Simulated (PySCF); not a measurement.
Species: C₇H₁₃ (doublet state).
Numbering: `[CH2:1][C@@H:2]([CH:3]=[CH2:4])[CH2:5][CH2:6][CH3:7]` (hydrogens: H8, H9 on C1; H10 on C2; H11 on C3; H12, H13 on C4; H14, H15 on C5; H16, H17 on C6; H18, H19, H20 on C7)

Structure used (GFN2-xTB), in Å, numbered top down from 1:
```
atom  x, y, z in Å
C1    -1.570    1.888   -0.032
C2    -0.827    0.644    0.252
C3    -1.622   -0.415   -0.476
C4    -2.428   -1.283    0.112
C5     0.622    0.683   -0.249
C6     1.362   -0.619    0.047
C7     2.796   -0.585   -0.469
H8    -1.446    2.379   -0.979
H9    -2.395    2.181    0.587
H10   -0.843    0.426    1.324
H11   -1.535   -0.386   -1.554
H12   -3.007   -1.995   -0.452
H13   -2.537   -1.320    1.183
H14    1.140    1.515    0.234
H15    0.624    0.869   -1.325
H16    0.826   -1.450   -0.418
H17    1.367   -0.793    1.125
H18    3.351    0.226   -0.003
H19    2.810   -0.434   -1.546
H20    3.304   -1.521   -0.247
```

The hyperfine couplings belong to this conformer and change with its torsions.

Method used: PySCF 2.14.0, UKS B3LYP, pcH-1 on C H, non-relativistic, mean-field spin-orbit, GIAO. Isolated species at its GFN2-xTB geometry (one conformer only). The geometry wasn't refined by DFT: couplings that depend on bond lengths, twists or pyramidal angles can differ widely from those at the functional's own minimum. No stability test was run, so a lower SCF solution isn't excluded.

Problem. Where do the isotropic ENDOR lines of C1, C3, C2, C5, C4, H8/H9, H10, H13, H14 and H12 fall at 1207.0 mT, to first order?

Solution. For S = 1/2 in fast tumbling each set of equivalent nuclei gives two lines, ν± = |νn ± a/2| to first order, with νn = g_N μN B/h and μN/h = 7.62259 MHz/T.

```csv
nuclei,isotope,g_N,νn (MHz),a_iso (MHz),lower line (MHz),upper line (MHz)
C1,13C,1.4048,12.93,92.51,33.33,59.18
C3,13C,1.4048,12.93,74.96,24.56,50.41
C2,13C,1.4048,12.93,-25.05,0.40,25.45
C5,13C,1.4048,12.93,20.32,2.76,23.09
C4,13C,1.4048,12.93,8.07,8.89,16.96
H8/H9,1H,5.5857,51.39,-59.25,21.76,81.02
H10,1H,5.5857,51.39,20.34,41.22,61.56
H13,1H,5.5857,51.39,-5.41,48.69,54.10
H14,1H,5.5857,51.39,-1.78,50.50,52.28
H12,1H,5.5857,51.39,-1.71,50.54,52.24
```

The rows for 13C, of low natural abundance, apply to labelled samples.

Problem. Which pairs are centred on the nuclear Larmor frequency, and which on half the coupling?

Solution. Centred on νn, since |a| < 2νn: C2, C5, C4, H8/H9, H10, H13, H14 and H12. Centred on |a|/2 and split by 2νn: C1 and C3.

Problem. At what field would the lower line of H8/H9 fall to zero frequency?

Solution. Where νn = |a|/2, that is B = 29.63 MHz/(5.5857 × 7.62259 MHz/T) = 696 mT, as far as first order holds there.

Couplings of abundant isotopes left out: H15 (-1.7 MHz).

Means are taken over nuclei equivalent by connectivity, which assumes that they swap fast.

Largest spin populations (Mulliken): C1 (+1.05), C4 (+0.11) and C2 (-0.07). No atom but C1 exceeds +0.15. The positive populations add up to 1.19 and the negative ones to -0.19, together 2S = 1. The angles at C1 add up to 358.4°, so it is nearly planar; its axial dipolar tensor and the negative couplings of its protons fit spin in a p orbital normal to that plane.

On Arm Neoverse V2, one thread, shared host with 192 logical CPUs at a one-minute load of 22, this took 66 s wall (with the writing of density and orbital grids) and 0.97 GiB of memory at its peak.
